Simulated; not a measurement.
Numerical settings for the curium ion Cm+, [Rn] 5f7 7s2. Method: non-relativistic Kohn-Sham, r2SCAN, spin-polarised, spherical densities, point nucleus; open shells are filled with parallel spins first (spin-orbit coupling, left out, can overturn this in heavy ions); meta-GGA in the generalised Kohn-Sham scheme; relativity is left out, which matters for an element this heavy; computed with a radial shooting solver on a logarithmic mesh with Libxc functionals. The defaults (mesh step 0.008 in ln r, mesh end at 40 bohr or more with all orbitals vanishing there, Anderson mixing 0.5 over 9 steps, residual threshold near 1e-9 with the energy settled to 1e-9 hartree or 1e-11 of itself, here a cap of 84 iterations) give E = -28397.516 hartree and 7s at -8.925 eV in 26 iterations. Run on one thread of a shared host, so times are rough (Arm Neoverse N1): 0.6 s of CPU time, 0.6 s wall, 26 iterations on 2686 mesh points. Changes against that run (0 stands for a change within the tolerance of the run):

| setting | iterations | converged | E (mhartree) | e(7s) (meV) | CPU (s) |
|---|---|---|---|---|---|
| mesh step in ln r 0.05 | 20 | yes | +13 | +0.108 | 0.12 |
| mesh step in ln r 0.02 | 24 | yes | +0.15 | -0.00647 | 0.26 |
| mesh step in ln r 0.003 | 26 | yes | 0 | 0 | 1.5 |
| mesh end (bohr) 12 | 13 | yes | +0.0549 | +3.2 | 0.34 |
| mesh end (bohr) 20 | 26 | yes | 0 | 0 | 0.57 |
| residual threshold 0.1 | 8 | yes | 0 | +1.72 | 0.27 |
| residual threshold 1e-05 | 11 | yes | 0 | -0.137 | 0.33 |
| mixing 1.5 | 20 | yes | 0 | -0.0114 | 0.49 |
| linear mixing, mixing 0.5 | 40 | yes | 0 | -0.0101 | 0.81 |
| linear mixing, mixing 0.05 | 84 | no | +0.0449 | -25.8 | 1.8 |
| mixing history 2 | 25 | yes | 0 | -0.0161 | 0.57 |
| iteration cap 3 | 3 | no | +4.77 | -357 | 0.11 |

Settings that end as converged yet miss the energy by more than 1 mhartree: mesh step in ln r 0.05 (+0.013 hartree). A mesh that ends early acts as a hard wall.
